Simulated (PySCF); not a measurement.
B3LYP has the VWN-RPA correlation part, as in Gaussian. Excitations are Tamm–Dancoff values on a coarser integration grid. The basis has no diffuse functions, so Rydberg states are missing or too high.

Z-matrix (Å, degrees):
```
C
C 1 1.4229
N 2 1.3979 1 119.41
C 3 1.4019 2 124.03 1 7.99
C 2 1.4077 3 120.15 4 -172.22
H 5 1.0873 2 121.17 3 -0.28
C 5 1.3926 6 119.83 2 -179.28
C 7 1.3926 5 122.36 6 179.89
H 8 1.0873 7 119.83 5 179.90
H 7 1.0932 8 118.82 9 -0.10
C 8 1.4077 9 121.17 7 179.28
N 11 1.3979 8 120.16 9 -0.28
C 12 1.4019 11 124.04 8 -172.20
C 13 1.4156 12 119.01 11 173.59
C 14 1.3874 13 120.46 12 -175.96
H 14 1.0881 15 119.26 13 -178.92
H 15 1.0931 14 119.17 16 0.46
C 15 1.4017 17 120.24 14 178.94
C 18 1.3883 15 118.85 17 178.74
H 19 1.0897 18 118.58 15 178.72
H 18 1.0922 19 120.61 20 -1.33
C 19 1.4142 20 118.52 18 178.43
C 4 1.4156 3 119.01 2 173.58
C 23 1.3874 4 120.46 3 -175.96
H 23 1.0881 24 119.26 4 -178.92
H 24 1.0931 23 119.17 25 0.46
C 24 1.4017 26 120.24 23 178.94
C 27 1.3883 24 118.85 26 178.75
H 28 1.0897 27 118.58 24 178.72
H 27 1.0922 28 120.61 29 -1.33
C 28 1.4142 29 118.52 20 -50.77
C 12 1.4354 11 117.54 8 4.16
C 32 1.3971 12 119.65 11 89.87
H 33 1.0915 32 119.03 12 0.23
C 33 1.3970 34 121.15 32 179.89
H 35 1.0924 33 119.79 34 0.03
C 35 1.3980 36 120.14 33 179.99
H 37 1.0924 35 120.03 36 0.04
C 32 1.3981 33 120.28 34 179.93
H 39 1.0916 32 119.08 33 -179.99
C 39 1.3965 40 121.12 32 179.97
H 41 1.0924 39 119.79 40 -0.01
C 3 1.4354 2 117.55 5 4.06
C 43 1.3971 3 119.66 2 89.93
H 44 1.0915 43 119.03 3 0.23
C 44 1.3970 45 121.15 43 179.89
H 46 1.0924 44 119.79 45 0.03
C 46 1.3980 47 120.14 44 179.99
H 48 1.0924 46 120.03 47 0.03
C 43 1.3981 44 120.28 45 179.93
H 50 1.0916 43 119.08 44 -179.99
C 50 1.3965 51 121.12 43 179.97
H 52 1.0924 50 119.79 51 -0.01
B 1 1.5179 2 120.62 3 0.41
```
Charge 0, multiplicity 1.

### Question
What is the computed HOMO, LUMO, S1 oscillator strength, dipole moment, T1 excitation (TDA), brightest of the four lowest singlets (TDA), total energy and S1–T1 gap (TDA) (PySCF with B3LYP-D3(BJ)/def2-SVP)?

### Answer

The HOMO is -5.00 eV and the LUMO comes out as -1.36 eV. The S1 oscillator strength is 0.241 and the dipole moment comes out as 0.506 e·Å. The T1 excitation (TDA) is 2.66 eV, the brightest of the four lowest singlets (TDA) is 3.20 eV and the total energy is -1289.4948 Ha. The S1–T1 gap (TDA) comes out as 0.54 eV.
